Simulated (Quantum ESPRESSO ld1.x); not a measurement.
Values are calculated unless marked as measured or tabulated.
Question: All-electron atom: Th III in [Hg] 5f1 6p5 6d2 (not the ground configuration). Code: ld1.x of Quantum ESPRESSO 7.5. Model: Dirac Kohn-Sham, revPBE, spin-unpolarised, spherical densities, point nucleus; open shells fill j = l - 1/2 first.

Spin-orbit splittings of the eigenvalues, e(l+1/2) - e(l-1/2), with zeta = 2 splitting/(2l+1) and mean radii in bohr:

shell  occ.  splitting (eV)  zeta (eV)  <r> j=l-1/2  <r> j=l+1/2
2p        6               ?          ?      0.04745      0.05741
3p        6           786.8      524.5       0.1430       0.1610
3d       10           161.3      64.54       0.1390       0.1443
4p        6           202.7      135.2       0.3303       0.3663
4d       10           37.48      14.99       0.3643       0.3752
4f       14           9.552      2.729       0.3677       0.3732
5p        6           46.31      30.87       0.7294       0.8087
5d       10           6.784      2.714       0.9161       0.9448
5f        1          0.6281     0.1795        1.589        1.630
6p        5           7.675      5.117        1.729        1.945
6d        2          0.6458     0.2583        2.742        2.841
7p        0           1.185     0.7899        4.281        4.725

Estimate the 2p splitting.

Answer: 3435 eV (zeta = 2290 eV).

The calculation behind this needed 0.97 s of wall time on one thread of Intel Xeon at 2.6 GHz. The host was shared with other jobs.
